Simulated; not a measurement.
The numbers below are computed, except where a source is named.
Removal energies from the tennessine ion Ts29+, [Hg] 5f(5/2: 6, 7/2: 2), by Delta-SCF beside the eigenvalue of the level emptied. Level of theory: Dirac Kohn-Sham, BLYP, spin-unpolarised, spherical densities, finite nucleus; Fermi nuclear charge, rms radius of each element as measured or else 0.836 A^(1/3) + 0.57 fm (a radial shooting solver on a logarithmic mesh with Libxc functionals). Sub-shells are occupied by j as written (lower j first in brackets).

5f7/2: final configuration [Hg] 5f(5/2: 6, 7/2: 1); Delta-SCF (eV) 839.13; -eigenvalue (eV) 819.58
5f5/2: final configuration [Hg] 5f(5/2: 5, 7/2: 2); Delta-SCF (eV) 851.02; -eigenvalue (eV) 831.21
6s1/2: final configuration [Xe] 4f14 5d10 5f(5/2: 6, 7/2: 2) 6s1; Delta-SCF (eV) 860.90; -eigenvalue (eV) 845.48
5d5/2: final configuration [Xe] 4f14 5d(3/2: 4, 5/2: 5) 5f(5/2: 6, 7/2: 2) 6s2; Delta-SCF (eV) 1070.0; -eigenvalue (eV) 1049.3

Run times: 5 timed runs behind this needed 0.22 to 0.23 s of wall time each (median 0.23 s), on one thread (processor not recorded).
